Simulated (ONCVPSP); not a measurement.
# Pseudopotential generation for plutonium: ONCV, PBE, scalar-relativistic.

plutonium (Pu), optimised norm-conserving Vanderbilt (ONCV), made with ONCVPSP 4.0.1 (PBE, scalar-relativistic). Core [Xe] 4f14 5d10 6s2, reference 5f6 6p6 7s2. Waves: 7s: rc 2.75 bohr, ncon 5, nbas 8, qcut 2.6 1/bohr, 1 projector; 6p: rc 2.35 bohr, ncon 4, nbas 8, qcut 4.6 1/bohr, 2 projectors, debl 2.1 Ha; d scattering state at 0.25 Ha: rc 2.35 bohr, ncon 4, nbas 7, qcut 4.5 1/bohr, 2 projectors, debl 2.6 Ha; 5f: rc 1.80 bohr, ncon 5, nbas 10, qcut 9.8 1/bohr, 2 projectors, debl 1.2 Ha. Local part: polynomial inside 1.15 bohr (lpopt 5, dvloc0 0 Ha). Core correction: Teter function, fcfact 4.75, rcfact 1.2.

All-electron outer shells of the reference configuration (PBE, scalar-relativistic, ld1.x):

```
shell  level (eV)  outermost node (bohr)  outermost maximum (bohr)
   6p      -22.38                   0.85                      1.56
   7s       -3.85                   1.69                      3.47
   5f       -1.97                   0.42                      0.99
```

(1) Is a potential produced?

Answers

(1) No. ONCVPSP 4.0.1 stopped with "optimize: ERROR ps0norm > uunorm, code will stop": the continuity conditions at rc already need more norm inside rc than the all-electron wave has, so norm conservation cannot be met. It happened in the s channel.

Run time: the ONCVPSP run behind this lasted 0.39 s of wall time on one thread (processor not recorded).
